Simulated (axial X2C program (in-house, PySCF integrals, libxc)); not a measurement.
# A run on PaDb without results

A two-component calculation with an axial X2C code built on PySCF integrals.

Input and command:
```json
{"zs": [105, 91], "q": 0, "bas": ["dyall-cv3z", "dyall-cv3z"], "r0": 3.18, "levels": ["PBE0", "HF", "LDA", "r2SCAN", "PBE50"], "nst": 2}
```
```bash
python soeom.py task.json out
```

Keys: zs atomic numbers; q charge; bas basis sets; r0 starting distance in Å; levels methods; nst determinants followed.

Outcome:

The PBE0 distance search ended without bracketing a minimum (an unconverged step or the end of its range); this says nothing on whether the molecule is bound.
